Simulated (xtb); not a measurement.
xtb input:

```bash
xtb mol.xyz --gfn 2 --sp --chrg 0 --uhf 2
```
mol.xyz:
```
4

Y     -0.00031408    -0.05391020     0.02243749
F     -1.84088475    -0.97428443    -0.02258811
F      0.01105009     1.89668693    -0.78940358
F      1.83119567    -0.68879165     0.71476255
```

Question: Predict the final energy of YF3 run as a triplet (an excited state; the ground state is a closed-shell singlet).

Answer: -15.47673 Eh (GFN2-xTB).
